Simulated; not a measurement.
Values are calculated unless marked as measured or tabulated.
The nobelium ion No3+, 99 electrons, occupied as [Rn] 5f13. Code: a radial shooting solver on a logarithmic mesh with Libxc functionals. Model: Dirac Kohn-Sham, PBE, spin-unpolarised, spherical densities, point nucleus; open shells are shared between the two j in proportion to 2j + 1; speed of light set to 411.108 atomic units (3 times the physical value, a model run).

Radial electron density D(r) = 4 pi r^2 rho(r):

r (bohr)   D(r) (e/bohr)
0.0007651          5.800
0.001029           9.753
0.001372           15.89
0.001845           25.60
0.00248            39.90
0.003334           59.52
0.004447           83.01
0.005979           108.3
0.008039           128.2
0.01072            135.6
0.01441            130.4
0.01938            126.4
0.02585            143.2
0.03475            178.8
0.04672            194.0
0.06282            173.9
0.08378            173.2
0.1126             193.9
0.1514             159.2
0.202              135.4
0.2716             147.9
0.3651             89.42
0.487              52.92
0.6547             56.04
0.8803             34.83
1.184              17.87
1.579              9.684
2.122              3.232
2.853             0.4994
3.806            0.03145
5.117          0.0004943

D(r) has 5 maxima, at r = 0.0108, 0.0445, 0.113, 0.257, 0.609 bohr, and minima at 0.0183, 0.0731, 0.193, 0.491 bohr, inside which lie 1.90, 11.34, 31.36, 62.13 electrons.

Cost: the run behind this took 0.2 s of wall time on one thread (processor not recorded).
